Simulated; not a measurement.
Consider the ligand exchange at a Ga–O bond: `CC[O][Ga]([F])[Cl]` + H₂S → `[F][Ga]([SH])[Cl]` + `CCO`.

Calculated with an electronic-structure code (gas phase, PBE0-D4/def2-TZVP geometries, no zero-point term in ΔE). CCSD(T)/CBS adds triple-zeta CCSD(T) − MP2 to the extrapolated MP2 energy (def2 sets, frozen cores). This one scheme is used for every species. DFT in def2-TZVPP. B3LYP here is the variant with VWN-RPA as its local correlation; programs differ in this. HSE06 is defined as in plane-wave codes. For Ga outer-core shells are correlated without core-valence functions, which leaves a few kJ/mol of doubt a bond. Scalar relativity is left out up to krypton. One conformer a species, not always the lowest.

```
          level  ΔE (kJ/mol)
       B3LYP-D4        -36.9
       HSE06-D4        -46.4
CCSD/def2-TZVPP        -32.1
 MP2/def2-QZVPP        -35.0
```

Question: What does CCSD(T)/CBS give? (Estimate.)

Answer: The calculation gave: -36.7 kJ/mol. The listed levels differ from it by -0.2, -9.7, 4.6, 1.7 kJ/mol.

Question: What do rigid-rotor, harmonic-oscillator terms from PBE0-D4/def2-TZVP frequencies (298.15 K, 1 bar) make of the CCSD(T)/CBS value? (An estimate is asked.)

Answer: The calculation gave: ΔZPE = +10.8 kJ/mol, ΔH = -28.5 kJ/mol, ΔS = 7 J/(mol·K), ΔG = -30.6 kJ/mol. Modes under 50 cm⁻¹ make the entropy rough.

Largest T1 diagnostic among the species: 0.013.

From r2SCAN to r2SCAN0 (25 % exact exchange), in def2-TZVPP and without D4, ΔE moves by −3.8 kJ/mol. The D4 term adds +4.1 kJ/mol with B3LYP and +2.5 kJ/mol with PBE0; it sums over pairs of atoms, weighted by their polarisabilities, and B3LYP, whose exchange is more repulsive, gets the larger term. At CCSD(T), def2-SVP lies +11.9 kJ/mol from the extrapolated value and def2-TZVPP +5.3 kJ/mol.

CCSD(T)/CBS has its own doubt, a few kJ/mol and more with outer-core shells, so smaller differences from it don't rank the levels.

Wall-clock times of runs on species here (3 to 11 atoms): CCSD(T)/def2-SVP single point (4 runs), 0.15 to 5.5 s each on 2 threads, plus one NVIDIA H100 GPU for one of the runs; PBE0-D4/def2-TZVP vibrational analysis (4 runs), 2.9 s to 2.7 min each on 2 threads, plus one NVIDIA H100 GPU for one of the runs. The processor was AMD EPYC 7R13 (where recorded). Some hosts and some GPUs were shared with other jobs. The program was a development build.
